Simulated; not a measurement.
Intended: C4H6O3, triplet, geometry from GFN2-xTB (a higher spin typed on purpose: for a closed-shell molecule this is an excited state), CCSD/STO-3G.

The program was given this input:
Input:
```yaml
crystal:
  periodic: [false, false, false]
  atoms:
    - {symbol: C, position_ang: [2.21947201, -0.19953987, 0.33036677]}
    - {symbol: C, position_ang: [0.97134687, -0.28221765, -0.55619897]}
    - {symbol: C, position_ang: [-0.00492424, -1.40131189, -0.11798251]}
    - {symbol: O, position_ang: [-1.20818179, -0.77009696, 0.13418722]}
    - {symbol: C, position_ang: [-0.88937973, 0.61817150, 0.36212001]}
    - {symbol: O, position_ang: [-1.84941961, 1.47137975, 0.40200876]}
    - {symbol: O, position_ang: [0.20631018, 0.87360744, -0.53766081]}
    - {symbol: H, position_ang: [1.91864120, -0.02521420, 1.36082909]}
    - {symbol: H, position_ang: [2.84041681, 0.62939925, 0.00313491]}
    - {symbol: H, position_ang: [2.78733203, -1.12320892, 0.26559997]}
    - {symbol: H, position_ang: [1.29776843, -0.41012903, -1.60069794]}
    - {symbol: H, position_ang: [-0.18621683, -2.15152748, -0.89864735]}
    - {symbol: H, position_ang: [0.37329888, -1.92905382, 0.77166802]}
basis:
  gaussian:
    orbitals: STO-3G
magnetization: {spin_polarized: true, initial_magnetization: 2}
correlation: {method: ccsd}
accuracy: tight
```

Output, abridged:

```
Error: YAML parse error: error: line 22 column 1: unknown variant `tight`, expected one of low, medium, high
  --> <input>:22:1
   |
20 | magnetization: {spin_polarized: true, initial_magnetization: 2}
21 | correlation: {method: ccsd}
22 | accuracy: tight
   | ^ unknown variant `tight`, expected one of low, medium, high
```

### Question
Diagnose this run.

### Answer
accuracy has a value that isn't offered. The program stops before any SCF cycle: `Error: YAML parse error: error: line 22 column 1: unknown variant 'tight', expected one of low, medium, high`. Mend: low, medium or high.
```diff
 correlation: {method: ccsd}
-accuracy: tight
```
The mended run converges to -374.95313 Eh.
